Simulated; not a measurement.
Ionisation of the curium ion Cm5+, [Rn] 5f5, to [Rn] 5f4 as the strength of local exchange is varied. Calculated with a radial shooting solver on a logarithmic mesh with Libxc functionals: scalar-relativistic Kohn-Sham, Slater X-alpha exchange (alpha = 2/3 is LDA exchange), no correlation, spin-polarised, spherical densities, finite nucleus; open shells are filled with parallel spins first (spin-orbit coupling, left out, can overturn this in heavy ions); Fermi nuclear charge, rms radius 5.8153 fm.

[
 {"alpha": "0.551", "E(Cm5+) (hartree)": "-31084.9760", "exchange (hartree)": "-397.7630", "IE (eV)": "67.587", "-e of the level emptied (eV)": "58.975 (5f)", "<r> of it (bohr)": "1.123"},
 {"alpha": "0.648", "E(Cm5+) (hartree)": "-31155.6959", "exchange (hartree)": "-468.8429", "IE (eV)": "70.918", "-e of the level emptied (eV)": "62.181 (5f)", "<r> of it (bohr)": "1.105"},
 {"alpha": "0.667", "E(Cm5+) (hartree)": "-31169.5670", "exchange (hartree)": "-482.8028", "IE (eV)": "71.580", "-e of the level emptied (eV)": "62.819 (5f)", "<r> of it (bohr)": "1.102"},
 {"alpha": "0.772", "E(Cm5+) (hartree)": "-31246.3334", "exchange (hartree)": "-560.1674", "IE (eV)": "75.296", "-e of the level emptied (eV)": "66.405 (5f)", "<r> of it (bohr)": "1.083"},
 {"alpha": "0.852", "E(Cm5+) (hartree)": "-31304.9477", "exchange (hartree)": "-619.3596", "IE (eV)": "78.190", "-e of the level emptied (eV)": "69.205 (5f)", "<r> of it (bohr)": "1.070"},
 {"alpha": "0.926", "E(Cm5+) (hartree)": "-31359.2627", "exchange (hartree)": "-674.3032", "IE (eV)": "80.916", "-e of the level emptied (eV)": "71.845 (5f)", "<r> of it (bohr)": "1.058"},
 {"alpha": "0.971", "E(Cm5+) (hartree)": "-31392.3375", "exchange (hartree)": "-707.8043", "IE (eV)": "82.596", "-e of the level emptied (eV)": "73.475 (5f)", "<r> of it (bohr)": "1.051"}
]

NIST Atomic Spectra Database: 69 +/- 2 eV (theoretical). The Delta-SCF value meets it near alpha = 0.60. Open shells are spherical and high-spin; term and fine-structure splittings are not resolved. Spin-orbit splitting is averaged out at the scalar-relativistic level.

Timing: 14 timed runs behind this took 0.41 to 0.42 s of wall time each (median 0.41 s), on one thread (processor not recorded).
